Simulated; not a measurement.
# A basis-limit estimate, worked out

An elementary step of CH$_{6}$Cl$_{2}$Si, closed shell (SiH₂Cl₂ ([Cl][SiH2][Cl]) + CH₄ → CH₄Cl₂Si ([CH3][SiH]([Cl])[Cl]) + H₂; Si–H, H–C broken or loosened, Si–C, H–H formed or tightened). “Start” and “end” are the PBE0-D4/def2-TZVP structures reached by relaxing down either side of its saddle point, with the molecules still in contact.

Computed with an electronic-structure code (basis: def2-TZVPP and def2-QZVPP); correlated methods freeze the cores.

Energies in eV:

| quantity | end | start |
| --- | --- | --- |
| Hartree–Fock, triple zeta (X = 3) | -33998.95982 | -33999.31976 |
| Hartree–Fock, quadruple zeta (X = 4) | -33999.96916 | -34000.32926 |
| MP2 correlation, X = 3 | -19.30665 | -19.03420 |
| MP2 correlation, X = 4 | -21.00200 | -20.71443 |
| CCSD(T) correlation, X = 3 | -21.80862 | -21.59853 |

**Question.** Work out the step energy at the basis limit: extrapolate Hartree–Fock as E(X) = E∞ + A exp(−7.88 √X) and the MP2 correlation as E(X) = E∞ + B X^−2.97 (the exponents that Neese and Valeev fitted for def2-TZVPP and QZVPP), then add CCSD(T) − MP2 in triple zeta.

**Answer.** Each step is linear, so take the differences first (end − start): Hartree–Fock 0.35994 (X = 3) and 0.36010 (X = 4); MP2 correlation -0.27245 and -0.28757; CCSD(T) correlation -0.21009.
Two points give E∞ = E(4) + w [E(4) − E(3)], with w = 1/(exp(7.88 (2 − √3)) − 1) = 0.1377 for Hartree–Fock and w = 1/((4/3)^2.97 − 1) = 0.7407 for the correlation.
Hartree–Fock: 0.36010 + 0.1377 × 0.00016 = 0.3601 eV.
MP2 correlation: -0.28757 + 0.7407 × (-0.01512) = -0.2988 eV.
CCSD(T) − MP2: -0.21009 − (-0.27245) = 0.0624 eV.
Sum: 0.3601 + (-0.2988) + 0.0624 = 0.1237 eV, or 2.85 kcal/mol. Plain CCSD(T) in triple zeta gives 0.1498 eV, so the larger basis shifts the result by -0.0261 eV.

The T1 diagnostic stays at or below 0.010.

Labels in which every atom is bracketed show which atoms are joined, not bond orders.

For scale, one of the runs: CCSD(T)/def2-TZVPP, 241 basis functions (an equivalent command: `dft run in.yaml --threads 4`). The run took 87 s on 4 CPU threads (shared host), with 4.3 GiB of host memory at its peak.
